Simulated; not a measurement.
Hs+, 107 electrons, occupied as [Rn] 5f14 6d5 7s2.

Method: scalar-relativistic Kohn-Sham, HCTH/407, spin-unpolarised, spherical densities, finite nucleus; Fermi nuclear charge, rms radius 5.97 fm (estimated from 0.836 A^(1/3) + 0.57 fm); computed with a radial shooting solver on a logarithmic mesh with Libxc functionals.

Energy parts (hartree):
part                        energy
total                  -42544.1323
kinetic                 54621.3572
electron-nucleus      -111829.0700
Hartree                 15319.6773
exchange-correlation     -656.0967

Orbitals (lengths in bohr, moments of r in powers of bohr):
1s: occ. 2; eigenvalue (hartree) -6397.454; <1/r> 170.5
2s: occ. 2; eigenvalue (hartree) -1280.250; <1/r> 40.29
2p: occ. 6; eigenvalue (hartree) -987.0633; <1/r> 29.84
3s: occ. 2; eigenvalue (hartree) -339.8531; <1/r> 14.50
3p: occ. 6; eigenvalue (hartree) -261.1473; <1/r> 11.66
3d: occ. 10; eigenvalue (hartree) -209.5199; <1/r> 10.56
4s: occ. 2; eigenvalue (hartree) -95.16547; <1/r> 6.356
4p: occ. 6; eigenvalue (hartree) -69.63286; <1/r> 5.271
4d: occ. 10; eigenvalue (hartree) -49.95988; <1/r> 4.732
4f: occ. 14; eigenvalue (hartree) -31.12063; <1/r> 4.382
5s: occ. 2; eigenvalue (hartree) -23.89458; <1/r> 2.994
5p: occ. 6; eigenvalue (hartree) -15.48562; <1/r> 2.481
5d: occ. 10; eigenvalue (hartree) -8.45494; <1/r> 2.108
5f: occ. 14; eigenvalue (hartree) -1.99752; <1/r> 1.636
6s: occ. 2; eigenvalue (hartree) -4.24741; <1/r> 1.324
6p: occ. 6; eigenvalue (hartree) -2.11749; <1/r> 1.017
6d: occ. 5; eigenvalue (hartree) -0.52896; <1/r> 0.6630
7s: occ. 2; eigenvalue (hartree) -0.57943; <1/r> 0.4874

The highest occupied level is 6d at -14.394 eV. The density falls to 0.001 e/bohr^3 at r = 4.30 bohr. For comparison, the ionisation energy in NIST's Atomic Spectra Database is 18.2 eV (semi-empirical). In exact Kohn-Sham theory the highest level is minus the ionisation energy, but local and semilocal functionals leave it too shallow, through self-interaction and a potential that decays too fast; potentials with the right tail come closer. The electron density at the nucleus is 2.818e+07 e/bohr^3 (large components only). Summed over all electrons, <r^2> = 71.11 bohr^2, which gives a Langevin (diamagnetic) susceptibility term of -56.3 x 10^-6 cm^3/mol.

Beside tabulated values, note that spin-unpolarised runs miss the spin-polarisation part of the exchange energy of open shells, and scalar-relativistic runs lack spin-orbit coupling.

The calculation behind this took 0.35 s of wall time on one thread (processor not recorded).
